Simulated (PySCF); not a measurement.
Compound: C3H12FNSi2.
Numbering: `[CH3:1][NH:2][CH2:3][C@@H:4]([SiH3:5])[SiH2:6][F:7]` (hydrogens: H8, H9, H10 on C1; H11 on N2; H12, H13 on C3; H14 on C4; H15, H16, H17 on Si5; H18, H19 on Si6)

Cartesian coordinates in Å at the GFN2-xTB level; atoms count from 1:
```xyz
19
C3H12FNSi2 angstrom
C      2.5380   -0.7839    0.5783
N      1.2807   -0.6877   -0.1344
C      0.5836    0.5744    0.0394
C     -0.8283    0.3723   -0.4962
Si    -1.2662   -1.4240   -0.0058
Si    -2.0301    1.7006    0.0966
F     -1.3741    3.1457   -0.2249
H      2.3403   -0.7136    1.6482
H      2.9938   -1.7509    0.3722
H      3.2495    0.0083    0.3051
H      1.4380   -0.8456   -1.1256
H      1.0981    1.4242   -0.4385
H      0.5467    0.7754    1.1145
H     -0.7896    0.4092   -1.5899
H     -2.7338   -1.5372   -0.0894
H     -0.7130   -2.4036   -0.9388
H     -0.8763   -1.6851    1.3752
H     -2.1882    1.7189    1.5438
H     -3.2790    1.7119   -0.6492
```

Computed with TDDFT PBE0/def2-SVPD, vertical, gas phase, core orbitals frozen in the response in PySCF 2.14.0, density-fitted response routines.

Frontier orbitals with the atoms that hold most of them (Löwdin shares over 4%, at most four atoms; ? is withheld):

```tsv
orbital	ε (eV)	atoms
LUMO+2	0.81	C1 18%, Si5 16%, H9 7%, H10 7%
LUMO+1	0.39	Si6 15%, Si5 10%, C3 9%, H11 8%
LUMO	0.06	?
HOMO	-7.01	?
HOMO-1	-8.52	C4 36%, Si5 17%, Si6 11%, F7 7%
HOMO-2	-8.75	Si5 22%, C4 20%, H15 19%, C3 9%
HOMO-3	-9.39	Si5 23%, H17 19%, C4 10%, Si6 10%
```

Problem. Give the leading atoms of the HOMO.

Solution. N2 (bonded to 2 C and H) 55%; C1 (bonded to N and 3 H) 9%; C3 (bonded to C, N and 2 H) 7%; H10 (bonded to C) 5%. By element: nitrogen 55%, carbon 17% or more, hydrogen 5% or more.

Problem. Give the leading atoms of the LUMO.

Solution. Si6 (bonded to C, F and 2 H) 27%; Si5 (bonded to C and 3 H) 15%; H18 (bonded to Si) 11%; C4 (bonded to C, 2 Si and H) 9%. By element: silicon 42%, hydrogen 11% or more, carbon 9% or more.

Problem. How does S1 compare with the orbital gap of 7.06 eV?

Solution. S1 is at 5.99 eV (f = 0.0036), 1.07 eV below the gap, made of HOMO→LUMO (70%), HOMO→LUMO+1 (25%). Without the coupling terms of the response equations the lowest excitation would equal the gap.

Problem. One configuration dominates each of S1, S6 and S8. Which, and how do the shares of the two leading atoms of either orbital change from the occupied to the empty one?

Solution. 
- S1 (5.99 eV, f 0.0036), HOMO→LUMO (70%): N2 55% → at most 9%, C1 9% → at most 9%, Si6 at most 6% → 27%, Si5 at most 6% → 15%
- S6 (7.33 eV, f 0.0048), HOMO-1→LUMO (74%): C4 36% → 9%, Si5 17% → 15%, Si6 11% → 27%
- S8 (7.56 eV, f 0.0060), HOMO-2→LUMO (86%): Si5 22% → 15%, C4 20% → 9%, Si6 at most 10% → 27%

Löwdin shares depend on the basis, the more so with diffuse functions.

The run took 1.9 min wall (with the writing of density and orbital grids) on Arm Neoverse N1, one thread, shared host with 64 logical CPUs at a one-minute load of 57, and the process peaked at 0.98 GiB of memory.

One conformer stands for the species.

Without π bonds the low states are Rydberg-like; a valence basis with one diffuse set may place them up to an eV too high.
